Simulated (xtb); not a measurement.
Al$_{2}$Cl$_{2}$F$_{4}$, singlet, at a GFN2-xTB geometry (such geometries of metal compounds can be far from the true shape); GFN2-xTB run with xtb.

Here is a job for xtb.
```
$ xtb mol.xyz --gfn 2 --hess --json

# file mol.xyz
8

Al     1.45964656    -0.00886966     0.00954025
Al    -1.45964656     0.00886966    -0.00954025
Cl     0.00973733     1.60173173    -0.00065421
F      2.23181311    -0.01297337     1.45524415
F      2.25063673    -0.01426459    -1.42594686
Cl    -0.00973733    -1.60173173     0.00065421
F     -2.25063673     0.01426459     1.42594686
F     -2.23181311     0.01297337    -1.45524415
```

Output, abridged:

```
   ID    Z sym.   atoms
    1   13 Al     1, 2
    2   17 Cl     3, 6
    3    9 F      4, 5, 7, 8

           -------------------------------------------------
          |                Calculation Setup                |
           -------------------------------------------------

           -------------------------------------------------
          |                 G F N 2 - x T B                 |
           -------------------------------------------------

          ...................................................
          :                      SETUP                      :
          :.................................................:
          :  # basis functions                  56          :
          :  # atomic orbitals                  52          :
          :  # shells                           20          :
          :  # electrons                        48          :
          :  max. iterations                   250          :
          :  Hamiltonian                  GFN2-xTB          :
          :  restarted?                      false          :
          :  GBSA solvation                  false          :
          :  PC potential                    false          :
          :  electronic temp.          300.0000000     K    :
          :  accuracy                    1.0000000          :
          :  -> integral cutoff          0.2500000E+02      :
          :  -> integral neglect         0.1000000E-07      :
          :  -> SCF convergence          0.1000000E-05 Eh   :
          :  -> wf. convergence          0.1000000E-03 e    :
          :  Broyden damping             0.4000000          :
          :  net charge                          0          :
          :  unpaired electrons                  0          :
          ...................................................

 iter      E             dE          RMSdq      gap      omega  full diag
   1    -30.6529541 -0.306530E+02  0.170E+01    8.51       0.0  T
   2    -30.7391820 -0.862279E-01  0.103E+01    8.75       1.0  T
   3    -30.7401290 -0.946988E-03  0.453E+00    8.13       1.0  T
   4    -30.7480138 -0.788483E-02  0.390E+00    8.24       1.0  T
   5    -30.7699152 -0.219014E-01  0.853E-01    8.81       1.0  T
   6    -30.7696861  0.229096E-03  0.344E-01    8.76       1.0  T
   7    -30.7698792 -0.193041E-03  0.235E-01    8.87       1.0  T
   8    -30.7700522 -0.172985E-03  0.398E-02    8.83       1.0  T
   9    -30.7700584 -0.626192E-05  0.883E-03    8.82       4.0  T
  10    -30.7700584  0.161803E-07  0.534E-03    8.82       6.6  T
  11    -30.7700585 -0.568080E-07  0.900E-04    8.82      39.3  T
  12    -30.7700585 -0.286970E-09  0.320E-04    8.82     110.3  T

   *** convergence criteria satisfied after 12 iterations ***

         :::::::::::::::::::::::::::::::::::::::::::::::::::::
         ::                     SUMMARY                     ::
         :::::::::::::::::::::::::::::::::::::::::::::::::::::
         :: total energy             -30.694003419640 Eh    ::
         :: gradient norm              0.000103240964 Eh/a0 ::
         :: HOMO-LUMO gap              8.818203050332 eV    ::
         ::.................................................::
         :: SCC energy               -30.770051656241 Eh    ::
         :: -> isotropic ES            0.149171972958 Eh    ::
         :: -> anisotropic ES          0.004678640437 Eh    ::
         :: -> anisotropic XC         -0.001514911374 Eh    ::
         :: -> dispersion             -0.007204275058 Eh    ::
         :: repulsion energy           0.076048236601 Eh    ::
         :: add. restraining           0.000000000000 Eh    ::
         :: total charge              -0.000000000000 e     ::
         :::::::::::::::::::::::::::::::::::::::::::::::::::::

           -------------------------------------------------
          |                Numerical Hessian                |
           -------------------------------------------------
step length          :   0.00500
SCC accuracy         :   0.30000
Hessian scale factor :   1.00000
frozen atoms in %    :   0.00000    0
RMS gradient         :   0.00010
estimated CPU  time      0.02 min

writing file <hessian>.

 projected vibrational frequencies (cm⁻¹)
eigval :       -0.00    -0.00     0.00     0.00     0.00     0.00
eigval :       28.50    81.37   112.18   113.56   128.22   167.55
eigval :      174.27   174.85   178.68   215.13   303.15   349.11
eigval :      372.37   413.90   712.49   728.16   869.90   879.35
           -------------------------------------------------
          |                Property Printout                |
           -------------------------------------------------

    * Orbital Energies and Occupations

         #    Occupation            Energy/Eh            Energy/eV
      -------------------------------------------------------------
         1        2.0000           -1.1073678             -30.1330
       ...           ...                  ...                  ...
        12        2.0000           -0.5351889             -14.5632
        13        2.0000           -0.5351429             -14.5620
        14        2.0000           -0.5319137             -14.4741
        15        2.0000           -0.5305066             -14.4358
        16        2.0000           -0.5279390             -14.3660
        17        2.0000           -0.5242558             -14.2657
        18        2.0000           -0.5216401             -14.1945
        19        2.0000           -0.5197933             -14.1443
        20        2.0000           -0.5164867             -14.0543
        21        2.0000           -0.5141617             -13.9911
        22        2.0000           -0.5063539             -13.7786
        23        2.0000           -0.5037388             -13.7074
        24        2.0000           -0.4972204             -13.5301 (HOMO)
        25                         -0.1731546              -4.7118 (LUMO)
[...]
   full:        0.000       0.000      -0.000       0.000
molecular quadrupole (traceless):
                xx          xy          yy          xz          yz          zz
 q only:       -7.803       0.110      10.228      -0.035      -0.005      -2.425
  q+dip:      -11.187       0.143      12.274      -0.066      -0.005      -1.087
Molecule has the following symmetry elements: (i) 3*(C2) 3*(sigma)
It seems to be the D2h point group
   full:       -7.134       0.125      13.485      -0.005      -0.008      -6.351

           -------------------------------------------------
          |               Frequency Printout                |
           -------------------------------------------------
 projected vibrational frequencies (cm⁻¹)
eigval :       -0.00    -0.00     0.00     0.00     0.00     0.00
eigval :       28.50    81.37   112.18   113.56   128.22   167.55
eigval :      174.27   174.85   178.68   215.13   303.15   349.11
eigval :      372.37   413.90   712.49   728.16   869.90   879.35
 reduced masses (amu)
   1: 23.95   2: 27.01   3: 25.75   4: 26.33   5: 26.47   6: 24.32   7: 24.04   8: 19.00
   9: 26.64  10: 21.74  11: 21.49  12: 25.14  13: 26.28  14: 22.50  15: 25.14  16: 27.14
  17: 31.53  18: 29.55  19: 29.82  20: 29.34  21: 21.43  22: 21.74  23: 23.08  24: 23.16
 IR intensities (km·mol⁻¹)
   1:  0.00   2:  0.00   3:  0.00   4:  0.01   5:  0.00   6:  0.00   7:  1.95   8:  0.00
   9:  0.00  10:  0.00  11:  0.00  12:  0.00  13:  9.27  14: 75.83  15: 54.98  16:  0.00
  17:  0.00  18: 56.92  19:  0.00  20:249.31  21:246.84  22:  0.00  23:  0.00  24:268.69
 Raman intensities (Ä⁴*amu⁻¹)
   1:  0.00   2:  0.00   3:  0.00   4:  0.00   5:  0.00   6:  0.00   7:  0.00   8:  0.00
   9:  0.00  10:  0.00  11:  0.00  12:  0.00  13:  0.00  14:  0.00  15:  0.00  16:  0.00
  17:  0.00  18:  0.00  19:  0.00  20:  0.00  21:  0.00  22:  0.00  23:  0.00  24:  0.00
 output can be read by thermo (or use thermo option).
 writing <g98.out> molden fake output.
 recommended (thermochemical) frequency scaling factor: 1.0
           -------------------------------------------------
          |             Thermodynamic Functions             |
           -------------------------------------------------

d2h symmetry found (for desy threshold:  0.10E+00) used in thermo

          ...................................................
          :                      SETUP                      :
          :.................................................:
          :  # frequencies                          18      :
          :  # imaginary freq.                       0      :
          :  linear?                             false      :
          :  only rotor calc.                    false      :
          :  symmetry                              d2h      :
          :  rotational number                       4      :
          :  scaling factor                  1.0000000      :
          :  rotor cutoff                   50.0000000 cm⁻¹ :
          :  imag. cutoff                  -20.0000000 cm⁻¹ :
          :.................................................:

    mode    ω/cm⁻¹     T·S(HO)/kcal·mol⁻¹    T·S(FR)/kcal·mol⁻¹   T·S(vib)
   ------------------------------------------------------------------------
       1     28.50    -1.76837 (  9.55%)    -1.22276 ( 90.45%)    -1.27485
       2     81.37    -1.15009 ( 87.52%)    -0.91216 ( 12.48%)    -1.12041
       3    112.18    -0.96325 ( 96.20%)    -0.81707 (  3.80%)    -0.95770
       4    113.56    -0.95620 ( 96.38%)    -0.81346 (  3.62%)    -0.95103
       5    128.22    -0.88625 ( 97.74%)    -0.77749 (  2.26%)    -0.88379
       6    167.55    -0.73428 ( 99.21%)    -0.69826 (  0.79%)    -0.73399
       7    174.27    -0.71227 ( 99.33%)    -0.68662 (  0.67%)    -0.71210
       8    174.85    -0.71040 ( 99.34%)    -0.68563 (  0.66%)    -0.71024
       9    178.68    -0.69830 ( 99.39%)    -0.67921 (  0.61%)    -0.69818
      10    215.13    -0.59620 ( 99.71%)    -0.62422 (  0.29%)    -0.59628
   ------------------------------------------------------------------------

   temp. (K)  partition function   enthalpy   heat capacity  entropy
                                   cal/mol     cal/K/mol   cal/K/mol   J/K/mol
 298.15  VIB  0.107E+05             5298.492     26.797     34.403
         ROT  0.235E+06              888.752      2.981     27.554
         INT  0.250E+10             6187.244     29.778     61.958
         TR   0.275E+28             1481.254      4.968     41.778
         TOT                        7668.4978    34.7461   103.7356   434.0295

       T/K    H(0)-H(T)+PV         H(T)/Eh          T*S/Eh         G(T)/Eh
   ------------------------------------------------------------------------
    298.15    0.122205E-01    0.258958E-01    0.492881E-01   -0.233923E-01
   ------------------------------------------------------------------------

         :::::::::::::::::::::::::::::::::::::::::::::::::::::
         ::                  THERMODYNAMIC                  ::
         :::::::::::::::::::::::::::::::::::::::::::::::::::::
         :: total free energy         -30.717395700283 Eh   ::
         ::.................................................::
         :: total energy              -30.694003419989 Eh   ::
         :: zero point energy           0.013675298367 Eh   ::
         :: G(RRHO) w/o ZPVE           -0.037067578661 Eh   ::
         :: G(RRHO) contrib.           -0.023392280294 Eh   ::
         :::::::::::::::::::::::::::::::::::::::::::::::::::::

           -------------------------------------------------
          | TOTAL ENERGY              -30.694003419989 Eh   |
          | TOTAL ENTHALPY            -30.668107592496 Eh   |
          | TOTAL FREE ENERGY         -30.717395700283 Eh   |
          | GRADIENT NORM               0.000104106681 Eh/α |
          | HOMO-LUMO GAP               8.818279084726 eV   |
           -------------------------------------------------

normal termination of xtb
```
